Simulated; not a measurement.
Bk5+, 92 electrons, occupied as [Xe] 4f14 5d9 5f7 6s2 6p6 (not the ground configuration). Method: non-relativistic Kohn-Sham, PBE, spin-polarised, spherical densities, point nucleus; open shells are filled with parallel spins first (spin-orbit coupling, left out, can overturn this in heavy ions); relativity is left out, which matters for an element this heavy; computed with a radial shooting solver on a logarithmic mesh with Libxc functionals.

X-ray form factor f0, the Fourier transform of the density (f0(0) = 92):

sin(theta)/lambda (1/angstrom),f0 (electrons)
0.05,91.180
0.1,88.850
0.15,85.352
0.2,81.140
0.25,76.652
0.3,72.228
0.4,64.277
0.5,57.718
0.6,52.238
0.8,43.457
1,36.883
1.25,30.675
1.5,25.611
2,18.094

Run time: the calculation behind this took 0.25 s (wall time) on one thread (processor not recorded).
